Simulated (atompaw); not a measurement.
**Scattering properties, PAW (atompaw) potential for iron**

atompaw 4.2.0.5 input, output lines left out:

```
Fe 26
GGA-PBESOL scalarrelativistic loggrid 1500 logderivrange -3 5 201
4 4 3 0 0 0
4 1 0
3 2 6
0 0 0
c
c
c
v
c
c
v
v
2
3.00 3.00 2.05 2.45
y
0.2
n
y
0.25
n
y
0.15
n
custom polynom2 7 10 vanderbiltortho sinc
3 0.5 troulliermartins
3.00
3.00
3.00
3.00
1.30
1.30
```

The phase is arctan(r·u′/u) with u = r·R(r), unwrapped; energies in Ry, scanned from -3 to 5 Ry. A pole is an energy at which the radial function vanishes at the test radius. The pseudo phase is shifted by a multiple of π to meet the all-electron one at the reference energy, and phase errors are pseudo minus all-electron; the curves can meet again beyond the range given. Levels narrower than the energy grid can be missing from the lists of poles.

For each channel, where are the poles, and over which energies does the pseudopotential scatter like the atom?

```
channel  radius (bohr)  reference energy (Ry)  poles, all-electron  poles, pseudo  unbroken range about the reference energy with phases within 0.05 rad  phase error 1 Ry above the reference energy (rad)
      s           3.02                  -0.39                 0.61     0.61, 1.14                                                              below 1.0                                             -0.001
      p           3.02                  -0.10                 1.42     1.40, 3.29                                                              below 2.2                                             -0.001
      d           3.02                  -0.55          -0.49, 2.88    -0.49, 2.94                                                              below 4.3                                             +0.000
```

Phases in the s channel:

```
E (Ry)  all-electron  pseudo
 -3.00         1.352   1.352
 -2.52         1.324   1.323
 -2.04         1.281   1.280
 -1.56         1.205   1.204
 -1.08         1.023   1.022
 -0.60         0.198   0.198
 -0.12        -1.201  -1.201
  0.36        -1.501  -1.501
  0.84        -1.620  -1.623
  1.32        -1.704  -4.824
  1.80        -1.798  -4.913
  2.28        -1.953  -5.034
  2.76        -2.377  -5.297
  3.24        -3.664  -6.212
  3.72        -4.306  -7.272
  4.20        -4.496  -7.576
  4.68        -4.584  -7.697
```

Cost: the atompaw run behind this took 8 s of wall time on one thread (processor not recorded).
